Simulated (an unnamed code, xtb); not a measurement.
## Isomers of CH3F3Si in order of energy

3 gas-phase structures of CH3F3Si, found in a search over its isomers (lower ones may exist). Each was relaxed with GFN2-xTB; where two conformers were screened, the lower at r2SCAN-D4/def2-SVP is listed:

A. `FC[SiH](F)F`, a singlet
B. `F[SiH2]C(F)F`, a singlet
C. `C[Si](F)(F)F`, a singlet

Question: Make a reasoned guess at their ranking by r2SCAN-D4/def2-SVP single-point energy.

Answer: Calculated order at r2SCAN-D4/def2-SVP: C (0.0), A (64.9), B (109.2) kcal/mol.

Energies above the lowest of each column, in kcal/mol; the last columns are at B3LYP-D3(BJ)/def2-SVP geometries and were run for some of them only (a dash: not run or not comparable):

```json
{"structure": "C", "GFN2-xTB": "0.0", "HF/STO-3G": "0.0", "r2SCAN-D4/def2-SVP": "0.0", "B3LYP-D3(BJ)/def2-SVP": "0.0", "CCSD(T)/def2-SVP + ΔMP2/def2-TZVPP": "0.0"}
{"structure": "A", "GFN2-xTB": "40.0", "HF/STO-3G": "33.6", "r2SCAN-D4/def2-SVP": "64.9", "B3LYP-D3(BJ)/def2-SVP": "61.4", "CCSD(T)/def2-SVP + ΔMP2/def2-TZVPP": "68.5"}
{"structure": "B", "GFN2-xTB": "77.2", "HF/STO-3G": "51.5", "r2SCAN-D4/def2-SVP": "109.2", "B3LYP-D3(BJ)/def2-SVP": "–", "CCSD(T)/def2-SVP + ΔMP2/def2-TZVPP": "–"}
```

Every level run on C puts it lowest or level with the lowest. Some further structures that were screened fall inside this span and aren't listed. Flexible structures stand in one conformer each, not always the lowest. Frequencies (B3LYP-D3(BJ)/def2-SVP) were run for A, C alone. The ΔMP2 step shifts differences by up to 4.3 kcal/mol, which makes them less sure. ΔMP2 is the change of the MP2 energy from the smaller to the larger basis.

Programs: unnamed code, xtb 6.7.1.

Wall times with 8 atoms in the input: unnamed code (14 runs), 0.14 to 58 s each. They ran on one thread of Intel Xeon 6975P-C (Granite Rapids). Each time covers all that its run computed. The hosts were shared, so the times are rough. The unnamed code was a development build.
